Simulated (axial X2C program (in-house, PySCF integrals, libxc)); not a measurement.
**MoAt: one setting changed**

All values come from calculations with an axial X2C code built on PySCF integrals, spin-free (one-electron X2C) or two-component (2c: spin–orbit coupling with atomic mean-field Coulomb and Gaunt terms, which also bring small scalar terms), in Dyall basis sets with cores contracted in-house; open shells are unrestricted.

Basis sets: At dyall-v2z, Mo dyall-v2z.

Standard run:

```tsv
Hamiltonian	level	state	Re (Å)	ωe (cm⁻¹)	De (eV)
spin-free	PBE0	M_S = 5/2, Λ = 0	2.741	182.3	2.52
spin-free	HF	M_S = 5/2, Λ = 0	2.869	158.3	1.48
2c	PBE0	Ω = 5/2	2.769	170.4	1.80
```

The run was repeated with the speed of light multiplied by 2 (cfac = 2, standard 1):

```tsv
Hamiltonian	level	state	Re (Å)	ωe (cm⁻¹)	De (eV)
spin-free	PBE0	M_S = 5/2, Λ = 0	2.789	175.2	2.64
spin-free	HF	M_S = 5/2, Λ = 0	2.941	150.2	1.68
2c	PBE0	Ω = 5/2	2.790	174.5	n/a
```

These are model numbers, not those of the real molecule; 2c De is not given for changed settings.

(1) How far did the change move Re and ωe against the standard run?

Each entry is the lowest single determinant of a limited PBE0 search at one distance. De goes to single-determinant-based atoms at the same level (for ions the charge split of lowest energy) and is withheld (n/a) where an atom does not fit its ground term or J level. Main or longest-lived isotopes. One determinant is a doubtful description, or other states lie close, for MoAt; these need not be ground states, and all values refer to the states named. With several unpaired electrons the Ω given is that of one determinant, not necessarily of the lowest component. The functionals have no current term, which raises determinants with orbital currents.

## Answers

(1) PBE0 spin-free: ΔRe 0.048 Å, Δωe -7.1 cm⁻¹; HF spin-free: ΔRe 0.072 Å, Δωe -8.1 cm⁻¹; PBE0 2c: ΔRe 0.021 Å, Δωe 4.1 cm⁻¹. Leading relativistic terms scale as 1/c², here by a factor 0.25.

Cost: 6 timed runs behind this (inputs of 2 atoms) took 14 to 29 s of wall time each (median 17 s), on one thread of Arm Neoverse N1. The hosts were shared with other jobs, which can slow a run.
